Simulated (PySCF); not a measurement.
**Core-level binding energies of `COC[C@@H]1CN[SiH2]C1`**

Compound: C5H13NOSi.
SMILES with atom numbers: `[CH3:1][O:2][CH2:3][C@@H:4]1[CH2:5][NH:6][SiH2:7][CH2:8]1`

Structure used (PBE0-D3(BJ)/def2-SVP), in Å, numbered top down from 1:
```
atom  x, y, z in Å
C1     3.0431   -0.7879   -0.0707
O2     1.6699   -0.6258    0.0812
C3     1.1949    0.6044   -0.3820
C4    -0.3049    0.6867   -0.1679
C5    -0.6875    0.6617    1.3188
N6    -2.1181    0.4302    1.3838
Si7   -2.7284   -0.4726    0.0305
C8    -1.0807   -0.4306   -0.8879
H9     3.6168   -0.0237    0.4912
H10    3.3538   -0.7283   -1.1333
H11    3.3136   -1.7806    0.3162
H12    1.4261    0.7268   -1.4613
H13    1.7005    1.4388    0.1503
H14   -0.6365    1.6582   -0.5754
H15   -0.4163    1.6251    1.7877
H16   -0.0943   -0.1250    1.8259
H17   -2.5408    0.4833    2.3010
H18   -3.1942   -1.8652    0.3447
H19   -3.8698    0.2017   -0.6704
H20   -1.1483   -0.2548   -1.9721
H21   -0.5592   -1.3902   -0.7361
```

Theory: delta-SCF UKS SCAN, pcX-2 on the ionised atom, pcseg-1 elsewhere, spin-free X2C (PySCF 2.14.0). These are vertical core ionisation energies against the vacuum level, from separate self-consistent calculations with and without the core hole.

**Question.** What binding energy does each computed site have?

**Answer.** 
```tsv
atom(s)	environment	level	binding energy (eV)	2p1/2 (eV)	above the level's lowest (eV)	count
Si7	SiH2 silicon	Si 2p3/2	106.28	106.90	0.00	1
C8	sp3 carbon bound to silicon	C 1s	289.69	–	0.00	1
C4	sp3 CH carbon	C 1s	290.50	–	+0.81	1
C5	sp3 carbon bound to nitrogen	C 1s	291.06	–	+1.37	1
C3	sp3 carbon bound to oxygen	C 1s	291.88	–	+2.19	1
C1	methoxy carbon	C 1s	292.19	–	+2.50	1
N6	silicon-bound nitrogen	N 1s	403.95	–	0.00	1
O2	ether oxygen	O 1s	538.30	–	0.00	1
Si7	SiH2 silicon	Si 1s	1846.15	–	0.00	1
```

The listed C 1s values span 2.50 eV, from C8 (bonded to C, 2 H and Si) to C1 (bonded to O and 3 H). The widest gap between neighbouring values is 0.82 eV, between 291.06 and 291.88 eV. Summing the Pauling electronegativity differences to the bonded atoms, each weighted by its formal bond order, gives -1.35 for the lowest site and -0.16 for the highest; the largest sum, +0.19, belongs to C3, 0.31 eV below the top.

**Question.** Give the binding energy of C 1s of C8 in hartree and in kJ/mol.

**Answer.** 289.69 eV = 10.6459 Eh = 27951 kJ/mol.

**Question.** What is the longest wavelength that can ionise C 1s of C8 vertically?

**Answer.** λ = hc/E = 12398.42 eV Å / 289.69 eV = 42.799 Å.

2p3/2 and 2p1/2 are the ΔSCF energy of one spin-free 2p hole plus the eigenvalues of a spin–orbit and ligand-field matrix of the shell. 2p1/2 minus 2p3/2 (ligand field included): Si 0.62 eV. The structure is a single PBE0-D3(BJ)/def2-SVP conformer in the gas phase; no vibrational or solvent corrections.

The PySCF run behind this (21 atoms in its input) took 6.4 min of wall time on one thread of AMD EPYC, with a peak memory of 0.69 GiB. The host was shared with other jobs.
